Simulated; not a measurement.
`[Cl][Zr]([Cl])([Cl])[SeH]` + `C=CC(C)=[Se]` → `[CH3][Zr]([Cl])([Cl])[Cl]` + `C=CC(=[Se])[SeH]`  (redistribution)

Gas-phase electronic energies from the program, PBE0-D4/def2-TZVP geometries. CCSD(T)/CBS adds triple-zeta CCSD(T) − MP2 to the extrapolated MP2 energy (def2 sets, frozen cores). DFT in def2-TZVPP. B3LYP here is the variant with VWN-RPA as its local correlation; programs differ in this. Elements past krypton have def2 core potentials. For Se, Zr outer-core shells are correlated without core-valence functions, which leaves a few kJ/mol of doubt a bond. Scalar relativity is left out up to krypton. Each species was taken in one conformer, which may not be the lowest.

Problem. Is it downhill or uphill in electronic energy at CCSD(T)/CBS, and by how much? (An estimate is asked.)

Solution. Computed: Uphill: ΔE = +140.1 kJ/mol.

Problem. What do these levels give: B3LYP-D4, r2SCAN0-D4, ωB97M-V, PBE, CCSD/def2-TZVPP, CCSD(T)/def2-TZVPP? (An estimate is asked.)

Solution. The program gave: B3LYP-D4 133.0, r2SCAN0-D4 139.3, ωB97M-V 135.1, PBE 128.0, CCSD/def2-TZVPP 140.8, CCSD(T)/def2-TZVPP 140.9 kJ/mol.

Problem. What do rigid-rotor, harmonic-oscillator terms from PBE0-D4/def2-TZVP frequencies (298.15 K, 1 bar) make of the CCSD(T)/CBS value? (An estimate is asked.)

Solution. The calculation gave: ΔZPE = -8.8 kJ/mol, ΔH = +131.8 kJ/mol, ΔS = -2 J/(mol·K), ΔG = +132.5 kJ/mol. Modes under 50 cm⁻¹ make the entropy rough.

Largest T1 diagnostic among the species: 0.016.

In def2-TZVPP, CCSD(T) changes the Hartree–Fock value by −12.1 kJ/mol (the triples alone add +0.1 kJ/mol) and MP2 changes it by −11.8 kJ/mol. At CCSD(T), def2-SVP lies +14.9 kJ/mol from the extrapolated value and def2-TZVPP +0.8 kJ/mol. From PBE to PBE0 (25 % exact exchange), in def2-TZVPP and without D4, ΔE moves by +8.6 kJ/mol.

Wall times of runs on species here (6 to 11 atoms): PBE0-D4/def2-TZVPP single point (4 runs), 3.5 to 7 s each; r2SCAN0-D4/def2-TZVPP single point (4 runs), 5.5 to 12 s each; B97M-V/def2-TZVPP single point (4 runs), 10 to 16 s each; wB97M-V/def2-TZVPP single point (4 runs), 11 to 24 s each; PBE0-D4/def2-TZVP relaxation (4 runs), 23 s to 2.2 min each; CCSD(T)/def2-TZVPP single point (4 runs), 3.3 to 6.4 min each. They ran on 4 threads of various Arm Neoverse and Intel Xeon processors. The hosts were shared with other jobs. The program was a development build.
